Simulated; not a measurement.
CH$_{6}$BrNSi, singlet: at a first-order saddle point.

The input file, in.yaml:

```yaml
crystal:
  periodic: [false, false, false]
  atoms:
    - {symbol: Si, position_ang: [-0.517245, 0.648168, 0.221884]}
    - {symbol: Br, position_ang: [2.088295, -1.167497, -1.335247]}
    - {symbol: N, position_ang: [0.143766, 1.154101, -1.177798]}
    - {symbol: H, position_ang: [0.886445, 0.494046, -1.569852]}
    - {symbol: H, position_ang: [-1.414379, 1.644273, 0.846261]}
    - {symbol: C, position_ang: [-0.345981, -0.971395, 1.032446]}
    - {symbol: H, position_ang: [-0.007231, 2.051110, -1.613747]}
    - {symbol: H, position_ang: [0.495247, -0.919506, 1.731566]}
    - {symbol: H, position_ang: [-0.070170, -1.717116, 0.281448]}
    - {symbol: H, position_ang: [-1.258547, -1.216184, 1.582940]}
basis:
  gaussian: {orbitals: def2-SVP}
correlation: {method: ccsd_t}
```

Command:

```bash
dft run in.yaml --threads 8 --pin off --events-out ev --progress --plain --max-ram 19148MiB
```

The run's output:

```
Functional definition: HF
  name "HF"
  cite "Fock, Z. Phys. 61, 126 (1930) doi:10.1007/BF01340294"
  parent pbe
  exchange = exact_x
  correlation = 0
1074 factors; integrals over basis functions are off by at most 1.2e-3 eV
mean field evaluation 1: about -80452.0191 eV, gradient 3.4e1 eV
mean field evaluation 2: about -80452.0465 eV, gradient 3.4e1 eV
mean field evaluation 4: about -80455.1352 eV, gradient 3.5e0 eV
mean field evaluation 8: about -80455.1779 eV, gradient 4.6e-4 eV
mean field evaluation 16: about -80455.1443 eV, gradient 2.8e-1 eV
mean field -80455.17789992 eV, -2956.6732533437 hartree, gradient 2.0e-6 eV, S^2 0.000000; 0 other end points of the search recorded, 0 dependent functions left out
16 core orbitals not correlated: weight in the atoms' cores, before any rotation towards them, 1.000 or more for the frozen orbitals, at most 0.000 for the correlated occupied ones
reference -80455.17789992 eV, -2956.6732533437 hartree; 18, 18 occupied and 74, 74 virtual orbitals, 1074 factors
second order -17.62395014 eV of doubles, -0.00000000 eV of singles
cycle   1  -18.15757570 eV  change   -5.3e-1 eV  update   9.2e-2
cycle   2  -18.59022939 eV  change   -4.3e-1 eV  update   2.9e-2
cycle   3  -18.68201635 eV  change   -9.2e-2 eV  update   1.8e-2
cycle   4  -18.67016802 eV  change    1.2e-2 eV  update   6.4e-3
cycle   5  -18.67070694 eV  change   -5.4e-4 eV  update   2.9e-3
cycle   6  -18.67107204 eV  change   -3.7e-4 eV  update   1.0e-3
cycle   7  -18.67059805 eV  change    4.7e-4 eV  update   4.6e-4
cycle   8  -18.67060381 eV  change   -5.8e-6 eV  update   2.0e-4
cycle   9  -18.67070342 eV  change   -1.0e-4 eV  update   9.6e-5
cycle  10  -18.67067011 eV  change    3.3e-5 eV  update   5.3e-5
cycle  11  -18.67066519 eV  change    4.9e-6 eV  update   2.0e-5
perturbative correction -0.48961947 eV, -0.0179931837 hartree
Total energy: -80474.33818458 eV, -2957.3773808177 hartree
```

The run took about 3.2 s on 8 CPU threads of an Arm Neoverse V1 (shared host).
